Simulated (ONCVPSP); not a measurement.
## N (Z = 7): ONCV pseudisation with PBEsol, scalar-relativistic reference atom.

The input file (ONCVPSP 4.0.1):

```
# ATOM AND REFERENCE CONFIGURATION
# atsym  z   nc   nv     iexc    psfile
  N 7.00    1    2  -116133      upf
#
#   n    l    f
    1    0    2.00
    2    0    2.00
    2    1    3.00
#
# PSEUDOPOTENTIAL AND OPTIMIZATION
# lmax
    2
#
#   l,   rc,      ep,       ncon, nbas, qcut
    0    1.10    0.00    4    7    6.00
    1    1.30    0.00    4    8    5.30
    2    1.20    0.18    4    7    7.50
#
# LOCAL POTENTIAL
# lloc, lpopt,  rc(5),   dvloc0
    4    4    1.00   -1.00
#
# VANDERBILT-KLEINMAN-BYLANDER PROJECTORs
# l, nproj, debl
    0    2    0.60
    1    2    1.30
    2    1    1.50
#
# MODEL CORE CHARGE
# icmod, fcfact, rcfact
    0    0.00    0.00
#
# LOG DERIVATIVE ANALYSIS
# epsh1, epsh2, depsh
   -2.00    5.00    0.02
#
# OUTPUT GRID
# rlmax, drl
    6.00    0.01
#
# TEST CONFIGURATIONS
# ncnf
    4
# nvcnf
#   n    l    f
    2
    2    0    2.00
    2    1    2.00
#
    2
    2    0    2.00
    2    1    1.00
#
    2
    2    0    2.00
    2    1    0.00
#
    2
    2    0    1.00
    2    1    0.00
#
```

Command:

```bash
oncvpsp.x < N.dat > N.out
```

Resulting log (shortened: citation, most of the input echo, consistency checks and plot data are left out):

```
ONCVPSP  (Optimized Norm-Conservinng Vanderbilt PSeudopotential)
scalar-relativistic version 4.0.1

#   n    l    f        energy (Ha)
    1    0    2.00    -1.4078261E+01
    2    0    2.00    -6.7823740E-01
    2    1    3.00    -2.5857614E-01

Reference configufation results
  iterations    23
  all-electron total energy (Ha)   -5.42417131D+01

Begin loop to  construct optimized pseudo wave functions
and semi-local pseudopoentials for all angular momenta

WARNING wellstate: negative energy specified for n= 3 l=  0
WARNING scattering state with energy  0.25000000
WARNING will be used for the first projector

   Wellstate for l =  0  n =  3
     eigenvalue =   0.2500
     asymptotic potential =   0.7500
     half-point radius =  5.1402

Calculating optimized projector #   1

 for l=   0

    Fraction of norm inside rc  0.410096
    Optimizing pswf for qcut=   6.00 a_B^-1,  ecut=  17.98 Ha
    Residual kinetic energy error=  3.76D-03 Ha

    Energy error per electron        Cutoff
         Ha          eV             Ha
         0.01000     0.27211       13.92
         0.00100     0.02721       42.75
         0.00010     0.00272       93.75
         0.00001     0.00027      110.78

Calculating optimized projector #   2

 for l=   0

    Fraction of norm inside rc  0.067628
    Optimizing pswf for qcut=   6.00 a_B^-1,  ecut=  17.98 Ha
    Residual kinetic energy error=  9.47D-04 Ha

    Energy error per electron        Cutoff
         Ha          eV             Ha
         0.01000     0.27211        4.39
         0.00100     0.02721       17.78
         0.00010     0.00272       42.79
         0.00001     0.00027      118.13

   Wellstate for l =  1  n =  3
     eigenvalue =   1.0414
     asymptotic potential =   1.5414
     half-point radius =  2.8388

Calculating optimized projector #   1

 for l=   1

    Fraction of norm inside rc  0.500074
    Optimizing pswf for qcut=   5.30 a_B^-1,  ecut=  14.03 Ha
    Residual kinetic energy error=  2.72D-02 Ha

    Energy error per electron        Cutoff
         Ha          eV             Ha
         0.01000     0.27211       20.00
         0.00100     0.02721      105.85
         0.00010     0.00272      125.31
         0.00001     0.00027      168.84

Calculating optimized projector #   2

 for l=   1

    Fraction of norm inside rc  0.187644
    Optimizing pswf for qcut=   5.30 a_B^-1,  ecut=  14.03 Ha
    Residual kinetic energy error=  3.53D-02 Ha

    Energy error per electron        Cutoff
         Ha          eV             Ha
         0.01000     0.27211       17.63
         0.00100     0.02721       39.96
         0.00010     0.00272      144.00
         0.00001     0.00027      170.29

   Wellstate for l =  2  n =  3
     eigenvalue =   0.1800
     asymptotic potential =   0.6800
     half-point radius = 11.5725

Calculating optimized projector #   1

 for l=   2

    Fraction of norm inside rc  0.000629
    Optimizing pswf for qcut=   7.50 a_B^-1,  ecut=  28.09 Ha
    Residual kinetic energy error=  3.34D-07 Ha

    Energy error per electron        Cutoff
         Ha          eV             Ha
         0.01000     0.27211        0.53
         0.00100     0.02721        2.07
         0.00010     0.00272        6.65
         0.00001     0.00027       14.79

Construct Vanderbilt / Kleinmman-Bylander projectors

B matrix Hermiticity error, ll=   0
   1   2    3.2045E-05

  Orthonormal projector coefficients  2.4780E+01  4.1997E+00

B matrix Hermiticity error, ll=   1
   1   2    6.4003E-05

  Orthonormal projector coefficients -1.4422E+01 -2.2657E+00

Pseudoatom total energy   -9.574117

Diagnostic tests using Vanderbilt-Kleinman-Bylander pseudopotentials
  1 or more projectors used as specified by nproj input data

   l    rcore       rmatch      e in        delta e   norm test  slope test

   0   1.1035545   1.1370608  -0.6782374  -0.0000094   1.0000365   1.0000734
   0   1.1035545   1.1370608   0.2500000   0.0000013   1.0001116   1.0001116

   1   1.3047798   1.3443958  -0.2585761  -0.0000032   1.0000288   1.0000424
   1   1.3047798   1.3443958   1.0414239  -0.0000009   1.0001103   1.0001103

   2   1.2071562   1.2438081   0.1800000   0.0000211   1.0000014   1.0000014

 Testing for bound ghosts
   n   l    E NL Schr. Eq   E Basis Diag.   E Cutoff

   1   0       -0.678247       -0.657850    153.43

   2   1       -0.258579       -0.241036    177.12

 Testing for highly-localized positive-energy ghosts
       l    <radius>/rc     E Basis Diag.   E Cutoff

Test configuration 0

   n   l     f        eae           eps        diff
   1   0  2.0000  -14.07826094
   2   0  2.0000   -0.67823740   -0.67824678   -9.38D-06
   2   1  3.0000   -0.25857614   -0.25857937   -3.23D-06

    Total energies and differences
      AE_ref= -5.42417131D+01  AE_tst= -5.42417131D+01  dif=  0.00D+00
      PS_ref= -9.57411689D+00  PS_tst= -9.57411689D+00  dif= -3.55D-15
      PSP excitation error=  3.55D-15

Test configuration 1

   n   l     f        eae           eps        diff
   1   0  2.0000  -14.70031204
   2   0  2.0000   -1.18720198   -1.18708653    1.15D-04
   2   1  2.0000   -0.75697434   -0.75446626    2.51D-03

    Total energies and differences
      AE_ref= -5.42417131D+01  AE_tst= -5.37448299D+01  dif=  4.97D-01
      PS_ref= -9.57411689D+00  PS_tst= -9.07807681D+00  dif=  4.96D-01
      PSP excitation error=  8.43D-04

Test configuration 2

   n   l     f        eae           eps        diff
   1   0  2.0000  -15.51414266
   2   0  2.0000   -1.79931263   -1.79544052    3.87D-03
   2   1  1.0000   -1.37310305   -1.36024970    1.29D-02

    Total energies and differences
      AE_ref= -5.42417131D+01  AE_tst= -5.26887532D+01  dif=  1.55D+00
      PS_ref= -9.57411689D+00  PS_tst= -8.02870719D+00  dif=  1.55D+00
      PSP excitation error=  7.55D-03

Test configuration 3

   n   l     f        eae           eps        diff
   1   0  2.0000  -16.50284249
   2   0  2.0000   -2.49361961   -2.47679408    1.68D-02

    Total energies and differences
      AE_ref= -5.42417131D+01  AE_tst= -5.09657752D+01  dif=  3.28D+00
      PS_ref= -9.57411689D+00  PS_tst= -6.33002653D+00  dif=  3.24D+00
      PSP excitation error=  3.18D-02

Test configuration 4

psatom: WARNING lschvkbb convergence error n,l,iter=   2   1   4
ea(ii),et,emin,emax -2.825102E-01 -3.107612E-01 -3.107612E-01 -3.107612E-01
run_config: WARNING for fully non-local PS atom, stg. 1
 WARNING no output for configuration 5
```

The run took about 2.3 s on one core of a shared server CPU.
